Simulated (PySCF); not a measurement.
Compound: C₆H₁₀S₂Si₂.
Atom-mapped SMILES: `[SiH3:1][S:2][SiH2:3]/[CH:4]=[CH:5]\[c:6]1[cH:7][cH:8][cH:9][s:10]1`

NICS is the negative of the GIAO shielding at a point without a nucleus: at the ring centre (0) and 1 Å above and below it (1); zz is the component along the ring normal. Level: GIAO PBE0/pcSseg-1 (PySCF, non-relativistic, gas phase) on the GFN2-xTB geometry, one conformer.

Ring bond lengths (Å), with Mayer bond orders in brackets: C6–C7 1.372 (1.49), C7–C8 1.407 (1.32), C8–C9 1.361 (1.55), C9–S10 1.712 (1.18), S10–C6 1.745 (1.16).

Q: Give the NICS values of each ring in ppm.

A: 
```json
{"ring": "C6–C7–C8–C9–S10", "type": "5-membered ring with S; formal bonds all aromatic", "NICS(0)": "-12.0", "NICS(1), two faces": "-11.1 / -11.0", "NICS(1)zz, two faces": "-25.6 / -25.1", "rms pucker (Å)": "0.00", "centre to ring atoms, mean (Å)": "1.29"}
```

Q: What do they say, and how far can they be read as aromaticity?

A: 
- C6–C7–C8–C9–S10: mean NICS(1)zz -25.4 ppm, shielded, aromatic by this magnetic criterion (flat ring, no four-coordinate atom).

Q: How equal are the bonds by HOMA? HOMA = 1 − mean of α(R − Ropt)² over the ring bonds, with Krygowski's 1993 parameters (CC: Ropt 1.388 Å, α 257.7 Å⁻²; CS: Ropt 1.677 Å, α 94.09 Å⁻²).

A: 
- C6–C7–C8–C9–S10: HOMA 0.82; the largest term is that of S10–C6, α(R − Ropt)² = 0.43. The geometric and the magnetic index point the same way.

Q: What field does 11.7 T along the ring normal induce along that normal at the first NICS(1) probe listed for ring C6–C7–C8–C9–S10, 1 Å off the ring?

A: NICSzz × B0 = -25.6 ppm × 11.7 T = -300 μT, against the applied field.

Q: Give the inner angles of the rings and the Hirshfeld charges of the ring atoms.

A: 
- C6–C7–C8–C9–S10: C6 110.2° (-0.029 e), C7 113.3° (-0.064 e), C8 112.9° (-0.067 e), C9 112.0° (-0.076 e), S10 91.6° (+0.116 e); sum 540.0° against 540° for a flat convex ring.

Conformer computed: `[SiH3:1][S:2][SiH2:3]/[CH:4]=[CH:5]\[c:6]1[cH:7][cH:8][cH:9][s:10]1`: Si1–S2–Si3–C4 69°, S2–Si3–C4–C5 169°, C4–C5–C6–C7 7°.

Timing: the PBE0/pcSseg-1 NMR shielding run behind this (20 atoms in its input) took 88 s of wall time on one thread of Arm Neoverse V1, with a peak memory of 1.1 GiB. The host was shared, so the time is rough.
